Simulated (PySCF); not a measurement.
F₃GeHS. Atoms are numbered in the order given.

```xyz
6

F     -0.8823    -1.1394    -1.1357
Ge    -0.2460     0.0427    -0.0579
F     -0.4725     1.5395    -0.8778
F     -1.2638     0.0635     1.3262
S      1.8241    -0.3303     0.5484
H      2.2550    -0.2539    -0.7347
```
Charge 0, spin multiplicity 1.

Coordinates come from a B3LYP-D3(BJ)/def2-SVP optimisation. The structure was generated by enumeration, and PubChem lists no compound with its InChIKey, so it may never have been made. One conformer was computed; it need not be the lowest.

All values below come from B3LYP/def2-TZVP in PySCF.

ESP charges are fitted to the potential on shells at 1.4 to 2.0 van der Waals radii. Atomic charges (e):

| atom | meta-Löwdin | Mulliken | ESP fit |
|---|---|---|---|
| F1 | -0.48 | -0.34 | -0.24 |
| Ge2 | 1.52 | 1.09 | 0.64 |
| F3 | -0.48 | -0.34 | -0.24 |
| F4 | -0.48 | -0.34 | -0.19 |
| S5 | -0.21 | -0.25 | -0.16 |
| H6 | 0.13 | 0.17 | 0.19 |
